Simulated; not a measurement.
Fm, 100 electrons, occupied as [Rn] 5f11 6d1 7s2 (not the ground configuration).

All-electron calculation, scalar-relativistic Kohn-Sham, PBE, spin-polarised, spherical densities, finite nucleus; open shells are filled with parallel spins first (spin-orbit coupling, left out, can overturn this in heavy ions); Fermi nuclear charge, rms radius 5.89 fm (estimated from 0.836 A^(1/3) + 0.57 fm). Program: a radial shooting solver on a logarithmic mesh with Libxc functionals.

Energy parts (hartree):
total: -34692.5586
kinetic: 42386.9314
electron-nucleus: -89274.6789
Hartree: 12745.3099
exchange-correlation: -550.1209

Orbitals (lengths in bohr, moments of r in powers of bohr):
| orbital | occ. | eigenvalue (hartree) | <r> |
|---|---|---|---|
| 1s up | 1 | -5239.156 | 0.01200 |
| 1s down | 1 | -5239.156 | 0.01200 |
| 2s up | 1 | -1012.578 | 0.05032 |
| 2s down | 1 | -1012.577 | 0.05032 |
| 2p up | 3 | -814.0573 | 0.04811 |
| 2p down | 3 | -814.0564 | 0.04811 |
| 3s up | 1 | -262.4388 | 0.1301 |
| 3s down | 1 | -262.4226 | 0.1301 |
| 3p up | 3 | -208.3602 | 0.1364 |
| 3p down | 3 | -208.3429 | 0.1364 |
| 3d up | 5 | -167.3075 | 0.1247 |
| 3d down | 5 | -167.2936 | 0.1246 |
| 4s up | 1 | -70.10567 | 0.2794 |
| 4s down | 1 | -70.09523 | 0.2794 |
| 4p up | 3 | -52.49923 | 0.3047 |
| 4p down | 3 | -52.49065 | 0.3047 |
| 4d up | 5 | -36.85849 | 0.3149 |
| 4d down | 5 | -36.84879 | 0.3148 |
| 4f up | 7 | -21.04408 | 0.3047 |
| 4f down | 7 | -21.02853 | 0.3046 |
| 5s up | 1 | -16.25320 | 0.5670 |
| 5s down | 1 | -16.20476 | 0.5664 |
| 5p up | 3 | -10.61130 | 0.6432 |
| 5p down | 3 | -10.55011 | 0.6425 |
| 5d up | 5 | -5.25622 | 0.7420 |
| 5d down | 5 | -5.18611 | 0.7413 |
| 5f up | 7 | -0.38676 | 1.072 |
| 5f down | 4 | -0.31748 | 1.083 |
| 6s up | 1 | -2.37847 | 1.240 |
| 6s down | 1 | -2.31514 | 1.244 |
| 6p up | 3 | -1.05657 | 1.573 |
| 6p down | 3 | -1.00635 | 1.582 |
| 6d up | 1 | -0.06918 | 3.149 |
| 6d down | 0 | -0.04325 | 3.412 |
| 7s up | 1 | -0.18663 | 3.591 |
| 7s down | 1 | -0.16504 | 3.684 |

The highest occupied level is 6d up at -1.882 eV. The electron density at the nucleus is 1.368e+07 e/bohr^3 (large components only). The density falls to 0.001 e/bohr^3 at r = 5.09 bohr. Summed over all electrons, <r^2> = 91.98 bohr^2, which gives a Langevin (diamagnetic) susceptibility term of -72.8 x 10^-6 cm^3/mol.

Cost: the calculation behind this took 0.29 s (wall time) on one thread (processor not recorded).
